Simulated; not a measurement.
Species: the ytterbium ion Yb2+. Configuration: [Xe] 4f14 (the NIST ground configuration).

Method: Dirac Kohn-Sham, RPBE, spin-unpolarised, spherical densities, point nucleus; computed with a radial shooting solver on a logarithmic mesh with Libxc functionals.

Energy parts (eV):
| part | energy |
|---|---|
| total | -383020.21 |
| kinetic | 425615.34 |
| electron-nucleus | -950270.46 |
| Hartree | 149657.23 |
| exchange-correlation | -8022.31 |

Orbitals (lengths in bohr, moments of r in powers of bohr):
orbital,occ.,eigenvalue (eV),<1/r>,<r>,<r^2>
1s1/2,2,-61185.67,80.68,0.01966,0.0005297
2s1/2,2,-10372.07,19.48,0.08273,0.008149
2p1/2,2,-9891.790,19.44,0.06872,0.005860
2p3/2,4,-8844.748,16.69,0.07622,0.007072
3s1/2,2,-2349.001,7.138,0.2162,0.05357
3p1/2,2,-2137.486,7.051,0.2060,0.04944
3p3/2,4,-1915.222,6.346,0.2201,0.05619
3d3/2,4,-1556.141,6.234,0.1935,0.04401
3d5/2,6,-1507.586,6.063,0.1978,0.04587
4s1/2,2,-473.8407,2.985,0.4878,0.2689
4p1/2,2,-388.3074,2.874,0.4957,0.2800
4p3/2,4,-338.0423,2.629,0.5280,0.3175
4d3/2,4,-197.6070,2.406,0.5535,0.3562
4d5/2,6,-188.4591,2.345,0.5650,0.3710
4f5/2,6,-18.2849,1.753,0.7697,0.8096
4f7/2,8,-16.9658,1.718,0.7905,0.8626
5s1/2,2,-69.5450,1.105,1.208,1.645
5p1/2,2,-46.4680,0.9679,1.362,2.113
5p3/2,4,-40.3412,0.8823,1.475,2.480
5d3/2,0,-13.5862,0.5340,2.412,6.891
5d5/2,0,-13.2179,0.5178,2.479,7.265
6s1/2,0,-15.3675,0.3871,3.248,11.77

The highest occupied level is 4f7/2 at -16.966 eV. The density falls to 0.001 e/bohr^3 at r = 3.31 bohr.

The calculation behind this took 0.2 s of wall time on one thread (processor not recorded).
